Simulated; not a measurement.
`C#C[SiH2][GeH3]` + CH₃OH → `C[O][GeH3]` + `C#C[SiH3]` at 700 K and 1 bar (cleavage of the Ge–Si bond).

Calculated with an electronic-structure code (gas phase, PBE0-D4/def2-TZVP geometries, no zero-point term in ΔE). CCSD(T)/CBS is the MP2 limit (def2-TZVPP, def2-QZVPP) plus CCSD(T) − MP2 in def2-TZVPP, frozen cores. This one scheme is used for every species. For Ge outer-core shells are correlated without core-valence functions, which leaves a few kJ/mol of doubt a bond. Scalar relativity is left out up to krypton.

| species | CCSD(T)/CBS energy (Eh) | H − E (kJ/mol) | S (J/(mol·K)) |
| --- | --- | --- | --- |
| `C#C[SiH2][GeH3]` | -2444.83967 | 236.0 | 474.5 |
| CH₃OH | -115.61712 | 170.8 | 288.5 |
| `C[O][GeH3]` | -2192.93708 | 231.6 | 399.1 |
| `C#C[SiH3]` | -367.52081 | 166.7 | 346.4 |

H − E and S are ideal-gas, rigid-rotor, harmonic terms from PBE0-D4/def2-TZVP. 1 Eh = 2625.50 kJ/mol, R = 8.31446 J/(mol·K).

Question: By hand: ΔE, ΔH, ΔS and ΔG.

Answer: ΔE = (-2192.93708) + (-367.52081) − (-2444.83967) − (-115.61712) = -0.00110 Eh = -2.9 kJ/mol. Δ(H − E) = 231.6 + 166.7 − 236.0 − 170.8 = -8.5, so ΔH = -11.4 kJ/mol. ΔS = 399.1 + 346.4 − 474.5 − 288.5 = -17.5 J/(mol·K). ΔG = -11.4 − 700 × (-17.5)/1000 = 0.8 kJ/mol.

Question: By hand: the equilibrium constant, and the temperature at which ΔG would vanish if ΔH and ΔS stayed fixed.

Answer: log₁₀ K = −ΔG/(RT ln 10) = -0.1. ΔG = 0 at ΔH/ΔS = 651 K, though so small a ΔS makes that figure unsure.

TΔS isn't small against ΔH here. The sign of ΔG lies within the doubt. A doubt of 5 kJ/mol in ΔE shifts log₁₀ K by 0.4 here. These are equilibria of isolated gas molecules and say nothing of rates. Largest T1 diagnostic: 0.013 (customary marks: 0.02 for closed shells, 0.045 for open ones).

Wall times of runs on species here (6 to 10 atoms): PBE0-D4/def2-TZVPP single point (4 runs), 0.85 to 4.7 s each on 2 to 4 threads; MP2/def2-QZVPP single point (3 runs), 4.9 to 34 s each on 2 to 4 threads; CCSD(T)/def2-TZVPP single point (4 runs), 6.5 s to 3.1 min each on 2 to 4 threads; CCSD(T)/def2-QZVPP single point, 87 s on 2 threads. The processor was Arm Neoverse N1 (where recorded). Some hosts were shared, so the times are rough. The program was a development build.
